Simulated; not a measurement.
Molecular dynamics of AlH₈NO₂Si₂

Input file:

```yaml
crystal:
  periodic: [false, false, false]
  atoms:
    - { symbol: Al, position_ang: [0.187013, -0.527976, 0.212501] }
    - { symbol: "N", position_ang: [-0.399404, 0.264489, 1.644814] }
    - { symbol: H, position_ang: [-1.380206, 0.270404, 1.994699] }
    - { symbol: H, position_ang: [0.198368, 0.804845, 2.30472] }
    - { symbol: O, position_ang: [1.857983, -0.387734, -0.120092] }
    - { symbol: Si, position_ang: [2.405668, -1.181437, -1.531375] }
    - { symbol: H, position_ang: [1.77865, -0.688887, -2.761198] }
    - { symbol: H, position_ang: [3.838247, -0.922679, -1.626461] }
    - { symbol: H, position_ang: [2.215063, -2.634106, -1.493645] }
    - { symbol: O, position_ang: [-0.790313, -1.423357, -0.872075] }
    - { symbol: Si, position_ang: [-2.455182, -1.523651, -0.510431] }
    - { symbol: H, position_ang: [-2.731544, -2.164349, 0.778766] }
    - { symbol: H, position_ang: [-3.122797, -0.218856, -0.487701] }
    - { symbol: H, position_ang: [-3.078446, -2.328505, -1.554522] }
basis:
  gaussian: { orbitals: STO-3G }
hamiltonian:
  xc: pbe
md:
  timestep: 0.5
  n_steps: 166
  ensemble: nvt_langevin
  temperature: 400.0
  initial_velocities: maxwell_boltzmann
  seed: 547859
  friction: 0.005
  masses: [{ species: H, mass: 10.0 }]
```

Run as:

```bash
$ dft run input.yaml --threads 1 --pin off --max-ram 2048MiB --backend cpu --events-out ev --progress --plain --runs-dir out
```

It starts from a relaxed structure.

Output, in part (one step line in 6, the closing report, with atoms numbered from 0):

```
md step     0: t =     0.00 fs  T =   371.4 K  F+E_penalty+E_count = -27712.14508620 eV  E_kin = 0.672152 eV  (23 SCF iters)
md step     6: t =     3.00 fs  T =   377.2 K  F+E_penalty+E_count = -27712.09081785 eV  E_kin = 0.682587 eV  (22 SCF iters)
md step    12: t =     6.00 fs  T =   297.9 K  F+E_penalty+E_count = -27711.97164163 eV  E_kin = 0.539104 eV  (22 SCF iters)
md step    18: t =     9.00 fs  T =   258.1 K  F+E_penalty+E_count = -27711.88777861 eV  E_kin = 0.467126 eV  (22 SCF iters)
md step    24: t =    12.00 fs  T =   268.0 K  F+E_penalty+E_count = -27711.88230551 eV  E_kin = 0.485051 eV  (22 SCF iters)
md step    30: t =    15.00 fs  T =   295.3 K  F+E_penalty+E_count = -27711.92245416 eV  E_kin = 0.534329 eV  (22 SCF iters)
md step    36: t =    18.00 fs  T =   293.0 K  F+E_penalty+E_count = -27711.91730768 eV  E_kin = 0.530263 eV  (22 SCF iters)
md step    42: t =    21.00 fs  T =   230.2 K  F+E_penalty+E_count = -27711.83900169 eV  E_kin = 0.416529 eV  (22 SCF iters)
md step    48: t =    24.00 fs  T =   212.9 K  F+E_penalty+E_count = -27711.78594601 eV  E_kin = 0.385330 eV  (22 SCF iters)
md step    54: t =    27.00 fs  T =   234.7 K  F+E_penalty+E_count = -27711.79952786 eV  E_kin = 0.424685 eV  (22 SCF iters)
md step    60: t =    30.00 fs  T =   296.1 K  F+E_penalty+E_count = -27711.84167726 eV  E_kin = 0.535768 eV  (22 SCF iters)
md step    66: t =    33.00 fs  T =   292.1 K  F+E_penalty+E_count = -27711.84558977 eV  E_kin = 0.528660 eV  (22 SCF iters)
md step    72: t =    36.00 fs  T =   296.6 K  F+E_penalty+E_count = -27711.80134316 eV  E_kin = 0.536765 eV  (22 SCF iters)
md step    78: t =    39.00 fs  T =   289.2 K  F+E_penalty+E_count = -27711.74455412 eV  E_kin = 0.523262 eV  (22 SCF iters)
md step    84: t =    42.00 fs  T =   269.7 K  F+E_penalty+E_count = -27711.72512578 eV  E_kin = 0.487984 eV  (22 SCF iters)
md step    90: t =    45.00 fs  T =   253.0 K  F+E_penalty+E_count = -27711.74939511 eV  E_kin = 0.457840 eV  (22 SCF iters)
md step    96: t =    48.00 fs  T =   297.3 K  F+E_penalty+E_count = -27711.76892842 eV  E_kin = 0.538019 eV  (22 SCF iters)
md step   102: t =    51.00 fs  T =   292.6 K  F+E_penalty+E_count = -27711.78684893 eV  E_kin = 0.529538 eV  (23 SCF iters)
md step   108: t =    54.00 fs  T =   306.6 K  F+E_penalty+E_count = -27711.79435243 eV  E_kin = 0.554830 eV  (23 SCF iters)
md step   114: t =    57.00 fs  T =   280.0 K  F+E_penalty+E_count = -27711.78898578 eV  E_kin = 0.506629 eV  (23 SCF iters)
md step   120: t =    60.00 fs  T =   277.2 K  F+E_penalty+E_count = -27711.78163972 eV  E_kin = 0.501717 eV  (22 SCF iters)
md step   126: t =    63.00 fs  T =   263.3 K  F+E_penalty+E_count = -27711.75674203 eV  E_kin = 0.476551 eV  (22 SCF iters)
md step   132: t =    66.00 fs  T =   275.1 K  F+E_penalty+E_count = -27711.71166463 eV  E_kin = 0.497779 eV  (22 SCF iters)
md step   138: t =    69.00 fs  T =   258.5 K  F+E_penalty+E_count = -27711.64099843 eV  E_kin = 0.467719 eV  (25 SCF iters)
md step   144: t =    72.00 fs  T =   192.4 K  F+E_penalty+E_count = -27711.58033482 eV  E_kin = 0.348095 eV  (22 SCF iters)
md step   150: t =    75.00 fs  T =   183.3 K  F+E_penalty+E_count = -27711.59430929 eV  E_kin = 0.331697 eV  (22 SCF iters)
md step   156: t =    78.00 fs  T =   218.4 K  F+E_penalty+E_count = -27711.67752645 eV  E_kin = 0.395286 eV  (22 SCF iters)
md step   162: t =    81.00 fs  T =   251.3 K  F+E_penalty+E_count = -27711.70743626 eV  E_kin = 0.454744 eV  (22 SCF iters)
md step   166: t =    83.00 fs  T =   230.7 K  F+E_penalty+E_count = -27711.67686177 eV  E_kin = 0.417465 eV  (24 SCF iters)
Total energy: -27711.67688958 eV, -1018.3853420428 hartree
Atom 0 at     0.167153    -0.425721     0.035583 Å, force    -2.065691    -0.441988     0.909163 eV/Å
Atom 1 at    -0.669294     0.024737     1.506460 Å, force     0.972233     0.539445    -0.354292 eV/Å
Atom 2 at    -1.502537    -0.448865     1.882318 Å, force    -0.393256    -0.116207     0.181866 eV/Å
Atom 3 at    -0.542656     0.940040     1.976833 Å, force     0.041248     0.102609     0.357896 eV/Å
Atom 4 at     1.716222     0.024659    -0.371995 Å, force     1.407340    -0.036569    -0.291711 eV/Å
Atom 5 at     2.358411    -0.979384    -1.617034 Å, force     0.482561     0.043381     0.883683 eV/Å
Atom 6 at     1.527431    -0.830493    -2.781859 Å, force     0.045256     0.063924    -0.778543 eV/Å
Atom 7 at     3.738725    -0.544643    -1.706045 Å, force     0.114250     0.294260    -0.545152 eV/Å
Atom 8 at     2.524670    -2.415839    -1.363249 Å, force    -0.416257     0.057772     0.203366 eV/Å
Atom 9 at    -0.799658    -1.383042    -0.997842 Å, force     0.032568    -0.396070    -0.181501 eV/Å
Atom 10 at    -2.426486    -1.463658    -0.478792 Å, force    -0.632499     0.595747     0.128205 eV/Å
Atom 11 at    -2.657782    -1.957359     0.928514 Å, force     0.091298     0.155739    -0.906443 eV/Å
Atom 12 at    -3.089758    -0.116253    -0.599929 Å, force     0.292826    -0.827313     0.185446 eV/Å
Atom 13 at    -3.109338    -2.347084    -1.426708 Å, force     0.028121    -0.034730     0.208017 eV/Å
Dipole moment:    -0.016947     0.096111     0.131178 e Å
```

All steps were run. The mean temperature of the second half is 35 % below the set value. A run of 0.083 ps of so small a system gives no equilibrium averages. Limits of this set-up: minimal basis.

No bond is clearly made or broken; grazing contacts change: Al1–Si11 2.91 → 2.84 Å. Pairs count as bonded within 1.25 times the sum of covalent radii (0.12 Å more for H–H).

Last frame:

```xyz
14
Properties=species:S:1:pos:R:3
Al 0.167 -0.426 0.036
N -0.669 0.025 1.506
H -1.502 -0.449 1.882
H -0.543 0.940 1.977
O 1.716 0.025 -0.372
Si 2.358 -0.979 -1.617
H 1.527 -0.831 -2.782
H 3.739 -0.545 -1.706
H 2.525 -2.416 -1.363
O -0.800 -1.383 -0.998
Si -2.426 -1.464 -0.479
H -2.658 -1.957 0.928
H -3.090 -0.116 -0.600
H -3.109 -2.347 -1.427
```

Time of the run: 3.6 min on 1 thread of AMD EPYC 9R45 96-Core Processor (Zen 5), with other jobs on the host, peak memory 0.12 GiB.
